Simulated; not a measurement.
Mc XVI, configuration [Rn] 5f(5/2: 6, 7/2: 7) 6d(3/2: 1, 5/2: 0) (not the ground configuration). All-electron calculation, Dirac Kohn-Sham, PBE, spin-unpolarised, spherical densities, finite nucleus; Fermi nuclear charge, rms radius 6.1 fm (estimated from 0.836 A^(1/3) + 0.57 fm). Program: a radial shooting solver on a logarithmic mesh with Libxc functionals.

X-ray form factor f0, the Fourier transform of the density (f0(0) = 100):

| sin(theta)/lambda (1/angstrom) | f0 (electrons) |
|---|---|
| 0.05 | 99.568 |
| 0.1 | 98.296 |
| 0.15 | 96.259 |
| 0.2 | 93.570 |
| 0.25 | 90.367 |
| 0.3 | 86.801 |
| 0.4 | 79.159 |
| 0.5 | 71.622 |
| 0.6 | 64.783 |
| 0.8 | 53.873 |
| 1 | 46.085 |
| 1.25 | 39.119 |
| 1.5 | 33.930 |
| 2 | 26.105 |

The calculation behind this took 0.27 s of wall time on one thread (processor not recorded).
